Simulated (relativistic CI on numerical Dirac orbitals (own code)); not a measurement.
**Forbidden transitions in Bh XXXV**

Method of calculation: Dirac-Coulomb-Breit CI, KLI orbitals optimised for each configuration, a model potential for QED, unscaled Slater integrals (own radial code, finite nucleus).

Configuration list (outside the closed core [Kr] 4d10 4f14): 5s2 5p6 5d5, 5s2 5p6 5d4 5f, 5s2 5p5 5d6, 5s2 5p6 5d3 5f 6s, 5s2 5p6 5d4 6p, 5s2 5p6 5d3 6s 6p, 5s2 5p6 5d3 6s2, 5s2 5p6 5d2 5f 6s2, 5s2 5p6 5d2 6s2 6p, 5p6 5d7, 5p5 5d8. Double excitations out of closed p, d and f shells are left out; levels of such configurations are missing from the list, as are those of other unlisted configurations, and high levels can miss mixing partners.

| λ vac (Å) | Lower | Upper | Type | A (s⁻¹) | gf | Branching (%) |
| --- | --- | --- | --- | --- | --- | --- |
| 318.36 | 5s2 5p6 5d5 2D_5/2 [1] | 5s2 5p6 5d5 2D_3/2 [10] | M1 | 1.68e+04 | 1.02e-06 | 82.6 |
| 365.59 | 5s2 5p6 5d5 6S_5/2 [2] | 5s2 5p6 5d5 4P_3/2 [17] | M1 | 1.30e+05 | 1.04e-05 | 27.2 |
| 370.60 | 5s2 5p6 5d5 2D_5/2 [1] | 5s2 5p6 5d5 2F_7/2 [9] | M1 | 5.03e+03 | 8.29e-07 | 97.1 |
| 370.91 | 5s2 5p6 5d5 4G_7/2 [3] | 5s2 5p6 5d5 4F_5/2 [21] | M1 | 1.08e+05 | 1.34e-05 | 32.7 |
| 372.06 | 5s2 5p6 5d5 4D_3/2 [4] | 5s2 5p6 5d5 2D_3/2 [22] | M1 | 3.34e+04 | 2.77e-06 | 25.4 |
| 373.41 | 5s2 5p6 5d5 4G_7/2 [3] | 5s2 5p6 5d5 2G_7/2 [20] | M1 | 4.05e+03 | 6.77e-07 | 4.2 |
| 376.03 | 5s2 5p6 5d5 4D_3/2 [4] | 5s2 5p6 5d5 4F_5/2 [21] | M1 | 5.14e+04 | 6.54e-06 | 15.5 |
| 382.78 | 5s2 5p6 5d5 4G_7/2 [3] | 5s2 5p6 5d5 2H_9/2 [19] | M1 | 4.80e+04 | 1.05e-05 | 15.6 |
| 392.86 | 5s2 5p6 5d5 2H_11/2 [5] | 5s2 5p6 5d5 2H_9/2 [19] | M1 | 5.71e+04 | 1.32e-05 | 18.5 |
| 397.36 | 5s2 5p6 5d5 6S_5/2 [2] | 5s2 5p6 5d5 4D_7/2 [12] | M1 | 7.11e+04 | 1.35e-05 | 24.8 |
| 401.96 | 5s2 5p6 5d5 2G_9/2 [6] | 5s2 5p6 5d5 2G_7/2 [20] | M1 | 5.29e+04 | 1.02e-05 | 54.8 |
| 406.77 | 5s2 5p6 5d5 4G_7/2 [3] | 5s2 5p6 5d5 2F_5/2 [18] | M1 | 8.76e+04 | 1.30e-05 | 32.5 |
| 409.60 | 5s2 5p6 5d5 2D_5/2 [7] | 5s2 5p6 5d5 2D_3/2 [22] | M1 | 7.00e+04 | 7.04e-06 | 53.1 |
| 412.84 | 5s2 5p6 5d5 2G_9/2 [6] | 5s2 5p6 5d5 2H_9/2 [19] | M1 | 1.75e+05 | 4.46e-05 | 56.6 |
| 412.93 | 5s2 5p6 5d5 4D_3/2 [4] | 5s2 5p6 5d5 2F_5/2 [18] | M1 | 3.82e+04 | 5.86e-06 | 14.2 |
| 414.41 | 5s2 5p6 5d5 2D_5/2 [7] | 5s2 5p6 5d5 4F_5/2 [21] | M1 | 8.41e+03 | 1.30e-06 | 2.5 |
| 418.71 | 5s2 5p6 5d5 4D_3/2 [4] | 5s2 5p6 5d5 4P_3/2 [17] | M1 | 2.30e+05 | 2.42e-05 | 48.1 |
| 426.37 | 5s2 5p6 5d5 4P_1/2 [8] | 5s2 5p6 5d5 2D_3/2 [22] | M1 | 1.77e+04 | 1.93e-06 | 13.5 |
| 426.73 | 5s2 5p6 5d5 2D_5/2 [1] | 5s2 5p6 5d5 4D_3/2 [4] | M1 | 2.51e+05 | 2.75e-05 | 100.0 |
| 427.22 | 5s2 5p6 5d5 2H_11/2 [5] | 5s2 5p6 5d5 2I_13/2 [16] | M1 | 3.84e+04 | 1.47e-05 | 98.9 |
| 427.29 | 5s2 5p6 5d5 4D_3/2 [4] | 5s2 5p6 5d5 4D_1/2 [15] | M1 | 2.36e+05 | 1.29e-05 | 66.2 |
| 433.52 | 5s2 5p6 5d5 2D_5/2 [1] | 5s2 5p6 5d5 4G_7/2 [3] | M1 | 1.18e+05 | 2.65e-05 | 99.4 |
| 433.95 | 5s2 5p6 5d5 2F_7/2 [9] | 5s2 5p6 5d5 4F_5/2 [21] | M1 | 9.58e+04 | 1.62e-05 | 29.0 |
| 437.33 | 5s2 5p6 5d5 4G_7/2 [3] | 5s2 5p6 5d5 4G_9/2 [14] | M1 | 9.98e+04 | 2.86e-05 | 51.9 |
| 437.37 | 5s2 5p6 5d5 2F_7/2 [9] | 5s2 5p6 5d5 2G_7/2 [20] | M1 | 3.18e+04 | 7.29e-06 | 32.9 |
| 439.90 | 5s2 5p6 5d5 6S_5/2 [2] | 5s2 5p6 5d5 6S_5/2 [11] | M1 | 4.56e+05 | 7.93e-05 | 90.9 |
| 450.29 | 5s2 5p6 5d5 2F_7/2 [9] | 5s2 5p6 5d5 2H_9/2 [19] | M1 | 2.76e+04 | 8.40e-06 | 9.0 |
| 450.53 | 5s2 5p6 5d5 2H_11/2 [5] | 5s2 5p6 5d5 4G_9/2 [14] | M1 | 6.40e+04 | 1.95e-05 | 33.2 |
| 453.25 | 5s2 5p6 5d5 4G_7/2 [3] | 5s2 5p6 5d5 4D_7/2 [12] | M1 | 1.03e+05 | 2.54e-05 | 35.9 |
| 458.90 | 5s2 5p6 5d5 2H_11/2 [5] | 5s2 5p6 5d5 4G_11/2 [13] | M1 | 1.64e+05 | 6.21e-05 | 85.4 |
| 459.68 | 5s2 5p6 5d5 2D_5/2 [7] | 5s2 5p6 5d5 2F_5/2 [18] | M1 | 9.67e+04 | 1.84e-05 | 35.9 |
| 466.86 | 5s2 5p6 5d5 2D_5/2 [7] | 5s2 5p6 5d5 4P_3/2 [17] | M1 | 8.24e+04 | 1.08e-05 | 17.2 |
| 483.85 | 5s2 5p6 5d5 2F_7/2 [9] | 5s2 5p6 5d5 2F_5/2 [18] | M1 | 2.91e+04 | 6.13e-06 | 10.8 |
| 486.39 | 5s2 5p6 5d5 2G_9/2 [6] | 5s2 5p6 5d5 4G_11/2 [13] | M1 | 2.79e+04 | 1.19e-05 | 14.5 |
| 488.78 | 5s2 5p6 5d5 4P_1/2 [8] | 5s2 5p6 5d5 4P_3/2 [17] | M1 | 2.37e+04 | 3.39e-06 | 4.9 |
| 496.01 | 5s2 5p6 5d5 2G_9/2 [6] | 5s2 5p6 5d5 4D_7/2 [12] | M1 | 6.47e+04 | 1.91e-05 | 22.5 |
| 500.51 | 5s2 5p6 5d5 4P_1/2 [8] | 5s2 5p6 5d5 4D_1/2 [15] | M1 | 9.64e+04 | 7.24e-06 | 27.0 |
| 500.91 | 5s2 5p6 5d5 2D_5/2 [1] | 5s2 5p6 5d5 6S_5/2 [2] | M1 | 2.49e+05 | 5.63e-05 | 100.0 |
| 509.44 | 5s2 5p6 5d5 4G_7/2 [3] | 5s2 5p6 5d5 6S_5/2 [11] | M1 | 3.26e+04 | 7.60e-06 | 6.5 |
| 519.15 | 5s2 5p6 5d5 4D_3/2 [4] | 5s2 5p6 5d5 6S_5/2 [11] | M1 | 1.15e+04 | 2.79e-06 | 2.3 |
| 519.94 | 5s2 5p6 5d5 2D_5/2 [7] | 5s2 5p6 5d5 4D_7/2 [12] | M1 | 4.47e+04 | 1.45e-05 | 15.6 |
| 527.72 | 5s2 5p6 5d5 2F_7/2 [9] | 5s2 5p6 5d5 4G_9/2 [14] | M1 | 2.53e+04 | 1.06e-05 | 13.2 |
| 537.15 | 5s2 5p6 5d5 2D_3/2 [10] | 5s2 5p6 5d5 4F_5/2 [21] | M1 | 6.40e+04 | 1.66e-05 | 19.3 |
| 615.77 | 5s2 5p6 5d5 2D_3/2 [10] | 5s2 5p6 5d5 2F_5/2 [18] | M1 | 1.32e+04 | 4.49e-06 | 4.9 |
| 648.26 | 5s2 5p6 5d5 2D_3/2 [10] | 5s2 5p6 5d5 4D_1/2 [15] | M1 | 2.36e+04 | 2.98e-06 | 6.6 |

Terms are leading LS components. Brackets give the number of a level in order of energy, since labels repeat. The list gives strong lines, with weight on those to low levels, among the lowest 200 of 1569 levels, so that lines to higher ones, which can be the strongest, are missing. Levels whose partners in the same complex of configurations lie outside the list can be far off, and so can their lines. Rates are taken at the computed energies, electric ones in the length gauge.

At this charge energies of transitions that change n are usually good to better than 1 %, and those within a shell (Δn = 0) to a few per cent. Terms inside the open d or f shell come out 10 to 20 % too wide with unscaled integrals.

**Question.** From the table, what is the radiative lifetime of 5s2 5p6 5d5 4F_5/2?

**Answer.** The listed rates from this level add up to about 3.28e+05 s⁻¹, 99 % of its decay; with all channels τ = 3.02e-06 s.

LS names give the leading component of a level, which can be under half, so a name can repeat, a term be missing and a line seem to break the LS rules.

Timing: the calculation behind this took 2.2 s (wall time) on one thread of Arm Neoverse N1. The host was shared, so the time is rough.
